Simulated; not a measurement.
Results at the PBE0-D4/def2-TZVP geometry: HOMO energy (ωB97M-V/def2-TZVPP) -10.45 eV; LUMO energy (PBE/def2-TZVPP) -2.19 eV; size of the dipole moment (PBE/def2-TZVPP) 1.24 D.

Each molecule was computed in one conformer, which needn't be the lowest.

Task: Which molecule gave them?
A. `CC(C)BCl`
B. `BC(C)(C)Cl`
C. `C=CBCl`
D. `CB(C)CCl`

Result: A. The others give `BC(C)(C)Cl`: -10.73, -1.47, 2.22; `CB(C)CCl`: -10.37, -1.70, 1.62; `C=CBCl`: -10.69, -3.02, 1.82.

Wall times of runs on species here: PBE0-D4/def2-TZVP vibrational analysis (2 runs), 76 s to 3.2 min each. They ran on 2 to 4 threads of Arm Neoverse V1 (where recorded). Some shared hosts; development build.
